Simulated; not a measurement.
Problem. The table gives one normalised radial function P(r) = r R(r) of Cf51+ in [Kr] 4d10 4f1 (r in bohr). Calculated with a radial shooting solver on a logarithmic mesh with Libxc functionals: non-relativistic Kohn-Sham, PBE, spin-polarised, spherical densities, point nucleus; open shells are filled with parallel spins first (spin-orbit coupling, left out, can overturn this in heavy ions); relativity is left out, which matters for an element this heavy.

r	P
0.001429	0.0102
0.001845	0.0166
0.002384	0.0270
0.003079	0.0436
0.003977	0.0695
0.005138	0.1095
0.006637	0.1694
0.008573	0.2561
0.01107	0.3756
0.01431	0.5289
0.01848	0.7042
0.02387	0.8664
0.03083	0.9465
0.03983	0.8444
0.05145	0.4641
0.06646	-0.1990
0.08585	-0.9452
0.1109	-1.3397
0.1433	-0.9264
0.1851	0.3090
0.239	1.6559
0.3088	2.1574
0.3989	1.5975
0.5152	0.7046
0.6656	0.1730
0.8597	0.0206
1.111	0.0010
1.435	0.0000

Which n and l does it have? It may be an empty orbital.

Solution. n = 4, l = 1: the number of nodes gives n - l - 1 = 2, the rise at small r (about r^(l+1)) gives l, and the extent must fit the shell. The curve is that of 4p up; the table hardly tells the two spins apart. 4p up: eigenvalue -3332.4 eV, 2 radial nodes at r = 0.0620, 0.175 bohr, <r> = 0.308 bohr, 90 % of the charge inside 0.439 bohr.

The calculation behind this took 0.14 s on one thread (processor not recorded).
